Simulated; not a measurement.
Ideal-gas functions of `N#C[SiH2][SiH2]Cl` at 600 K and 1 bar, from a frequency run at PBE0-D4/def2-TZVP.

Molar mass 121.68 g/mol, point group Cs (symmetry number 1), electronic degeneracy 1, moments of inertia 61.888, 532.096, 582.019 u Å². Harmonic wavenumbers (cm⁻¹, unscaled): 37, 65, 138, 258, 325, 345, 455, 550, 562, 603, 682, 720, 741, 834, 923, 931, 2239, 2248, 2252, 2263, 2327.

Use S(trans) = R[1.5 ln M + 2.5 ln T − 1.1517]; rotational temperatures θ = 24.2544 K / I; S(rot) = R[ln(√π/σ · √(T³/θAθBθC)) + 1.5]; for each mode x = 1.438777 ν̃/T, S = R[x/(eˣ − 1) − ln(1 − e⁻ˣ)] and H = RT x/(eˣ − 1); 1 cm⁻¹ = 0.0119627 kJ/mol; R = 8.31446 J/(mol·K).

Task: By hand: the entropy, in J/(mol·K).

Result: Translation 183.3. Rotation: θ = 0.3919, 0.0456, 0.0417 K, giving 127.0. Vibration, mode by mode: 28.46, 23.78, 17.55, 12.44, 10.59, 10.12, 7.99, 6.59, 6.44, 5.94, 5.09, 4.74, 4.55, 3.81, 3.22, 3.17, 0.25, 0.24, 0.24, 0.24, 0.21, in all 155.7. Electronic 0.0. Sum 466.0 J/(mol·K).

Task: By hand: H − E and G − E in kJ/mol, counted from the electronic energy.

Result: Zero-point energy ½ × 19498 × 0.0119627 = 116.6; thermal vibration 43.9; translation, rotation and pV give 4 RT = 20.0. H − E = 180.5 kJ/mol, and G − E = 180.5 − 600 × 466.0/1000 = -99.1 kJ/mol.

Vibration gives 33 % of the entropy, 69.8 J/(mol·K) of it from the modes under 150 cm⁻¹: soft modes count most, and the harmonic formula is weakest for them. The sum counts one conformer and one mirror image; others add a mixing term.

Wall-clock times of runs on this molecule (9 atoms): PBE0-D4/def2-TZVP relaxation, 29 s; PBE0-D4/def2-TZVP vibrational analysis, 1.8 min. They ran on 4 threads of Arm Neoverse V2. The hosts were shared, so the times are rough. The program was a development build.
